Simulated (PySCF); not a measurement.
Identify the unknown among the candidates.

All candidates are C5H11PSi.

* Rotational structure: rotational constants A, B, C: 2.050, 1.101, 0.801 GHz [GFN2-xTB]
* UV, strongest line: among the 8 lowest singlet transitions: S6 at 6.23 eV (199 nm, f = 0.102) [TDDFT B3LYP/def2-SVPD]
* Triplet: lowest triplet excitation (Tamm–Dancoff): 4.41 eV [TDA B3LYP/def2-SVPD]
* 1H NMR: chemical shifts (computed TMS as zero) by class: 4.27 (2 H), 2.12 (3 H), 1.32 (3 H), 0.31 (3 H) ppm [GIAO PBE0/pcSseg-1]
* UV, first state: lowest singlet excitation: 4.86 eV (255 nm, f = 0.023) [TDDFT B3LYP/def2-SVPD]
* Polarisability: 119.0 au [B3LYP/def2-SVPD]
* Dipole: 1.37 D [B3LYP/def2-SVPD]
* 13C NMR: chemical shifts (computed TMS as zero) by class: 109.4 (1 C), 82.1 (1 C), 10.8 (1 C), 6.4 (1 C), -7.9 (1 C) ppm [GIAO PBE0/pcSseg-1]

Gas-phase values; electronic properties from PySCF, density fitting. Levels stand in brackets. The structure is a single GFN2-xTB conformer in the gas phase; no vibrational or solvent corrections. GFN2-xTB frequencies show an imaginary mode (36i cm⁻¹), so this geometry is no minimum at that level. NMR classes are plain means over equivalent atoms (diastereotopic ones count apart unless rotation or inversion swaps them), as if these changed places fast.

Problem. Which candidate is it?
A. `CC(C)P1C=C1[SiH3]`
B. `CCC#C[Si@H](C)P`
C. `C#CCP(C)[SiH2]C`
D. `C=C[Si@H](P)C1CC1`
E. `CC#CP(C)[SiH2]C`

Solution. E. It is `CC#CP(C)[SiH2]C`. Numbering: `[CH3:1][C:2]#[C:3][P:4]([CH3:5])[SiH2:6][CH3:7]`. 5 carbons fall into 5 classes; from least to most shielded: alkyne carbon [C2] (109.4 ppm), alkyne carbon [C3] (82.1 ppm), sp3 carbon bound to phosphorus [C5] (10.8 ppm), propargylic carbon [C1] (6.4 ppm), Si-methyl carbon [C7] (-7.9 ppm). Hydrogen classes from least to most shielded: 2 H on an SiH2 silicon, Si6 (4.27 ppm), 3 H on a propargylic carbon, C1 (2.12 ppm), 3 H on an sp3 carbon bound to phosphorus, C5 (1.32 ppm, a mean of values up to 0.8 ppm apart in this geometry), 3 H on an Si-methyl carbon, C7 (0.31 ppm). The optimised geometry has point group C1 and is an asymmetric top.

The others, at the same levels:
- `C=C[Si@H](P)C1CC1` fails: its computed 13C shifts are 145.0 (1 C), 142.7 (1 C), 6.9 (1 C), 6.2 (1 C), -2.9 (1 C) ppm, 1H shifts are 6.40 (1 H), 6.34 (1 H), 6.05 (1 H), 4.84 (1 H), 1.13 (2 H), 0.83 (1 H), 0.72 (1 H), 0.39 (1 H), 0.25 (1 H), -0.37 (1 H) ppm and rotational constant A is 1.857 GHz (against 2.050 GHz).
- `CC(C)P1C=C1[SiH3]` fails: it has 4 carbon classes against 5; its computed 13C shifts are 149.4 (1 C), 137.4 (1 C), 31.4 (1 C), 19.9 (2 C) ppm, 1H shifts are 9.11 (1 H), 4.64 (3 H), 1.11 (1 H), 0.68 (6 H) ppm and rotational constant A is 3.203 GHz (against 2.050 GHz).
- `CCC#C[Si@H](C)P` fails: its computed 13C shifts are 121.1 (1 C), 87.5 (1 C), 16.8 (1 C), 16.4 (1 C), -1.2 (1 C) ppm, 1H shifts are 4.77 (1 H), 2.40 (1 H), 2.38 (1 H), 1.26 (2 H), 1.22 (3 H), 0.33 (3 H) ppm and rotational constant A is 2.588 GHz (against 2.050 GHz).
- `C#CCP(C)[SiH2]C` fails: its computed 13C shifts are 83.8 (1 C), 77.9 (1 C), 13.8 (1 C), 6.4 (1 C), -9.6 (1 C) ppm, 1H shifts are 4.19 (2 H), 2.42 (2 H), 1.74 (1 H), 1.28 (3 H), 0.23 (3 H) ppm and rotational constant A is 1.888 GHz (against 2.050 GHz).

Each candidate is one conformer, not necessarily the lowest. Dipoles, sizes and rotational constants follow the conformer. The torsions of the flexible species, by atom-mapped SMILES:
- `[CH3:1][C:2]#[C:3][P:4]([CH3:5])[SiH2:6][CH3:7]`: C3–P4–Si6–C7 -72°
- `[CH2:1]=[CH:2][Si@H:3]([PH2:4])[CH:5]1[CH2:6][CH2:7]1`: C1–C2–Si3–P4 -128°, C2–Si3–C5–C6 -26°, H–P4–Si3–C2 169°, H–P4–Si3–C2 76°
- `[CH3:1][CH:2]([CH3:3])[P:4]1[CH:5]=[C:6]1[SiH3:7]`: C1–C2–P4–C5 -73°
- `[CH3:1][CH2:2][C:3]#[C:4][Si@H:5]([CH3:6])[PH2:7]`: H–P7–Si5–C4 -48°, H–P7–Si5–C4 45°
- `[CH:1]#[C:2][CH2:3][P:4]([CH3:5])[SiH2:6][CH3:7]`: C2–C3–P4–C5 -55°, C3–P4–Si6–C7 55°

Cost: 10 timed runs behind this (inputs of 18 atoms) took 26 s to 2.3 min of wall time each (median 81 s), on one thread of various Arm Neoverse processors (where recorded). For example: PBE0/pcSseg-1 NMR shielding (5 runs), 26 to 81 s each; TDDFT B3LYP/def2-SVPD, 1.8 min. The times give a sense of scale, and aren't a controlled comparison. Some hosts were shared, so the times are rough.
